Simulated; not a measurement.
Species: Zr3+. Configuration: [Kr] 4d1 (the NIST ground configuration). Method: scalar-relativistic Kohn-Sham, LDA (Slater exchange, Perdew-Zunger correlation), spin-unpolarised, spherical densities, point nucleus; computed with a radial shooting solver on a logarithmic mesh with Libxc functionals.

Local quantities along the radius. ELF = 1/(1 + alpha^2) is the electron localisation function; alpha = (tau - tau_W)/tau_unif compares the Pauli kinetic energy density with that of the uniform gas; 4 pi r^2 rho is in e/bohr. tau is taken from the large components.

r (bohr)	ELF	alpha	4 pi r^2 rho
0.002569	1.000	0.02204	3.739
0.003427	0.999	0.02367	6.056
0.004534	0.999	0.02636	9.469
0.006047	0.999	0.03093	14.55
0.008066	0.999	0.03863	21.49
0.01076	0.997	0.05223	30.10
0.01435	0.994	0.07818	39.32
0.01914	0.983	0.1329	46.96
0.02552	0.936	0.2616	50.28
0.03404	0.749	0.5794	48.03
0.04504	0.419	1.178	43.43
0.06008	0.311	1.488	43.26
0.08013	0.521	0.9580	51.77
0.1069	0.751	0.5762	61.00
0.1425	0.729	0.6093	56.89
0.1901	0.390	1.251	42.17
0.2536	0.317	1.469	37.71
0.3382	0.668	0.7043	44.97
0.4475	0.777	0.5357	40.70
0.5968	0.539	0.9244	22.42
0.796	0.197	2.017	10.83
1.062	0.600	0.8170	9.287
1.416	0.812	0.4805	7.047
1.889	0.578	0.8545	2.994
2.519	0.110	2.846	0.7038
3.36	0.007	12.05	0.1013
4.445	0.000	49.87	0.009615
5.929	0.000	344.2	0.0003661

On this mesh the ELF has minima near r = 0.060, 0.22, 0.80 bohr, which separate the shells, and maxima near 0.12 (0.78), 0.45 (0.78), 1.4 (0.81).

Time and hardware: the calculation behind this took 0.1 s of wall time on one thread of Arm Neoverse V2. The host was shared with other jobs, which can slow a run.
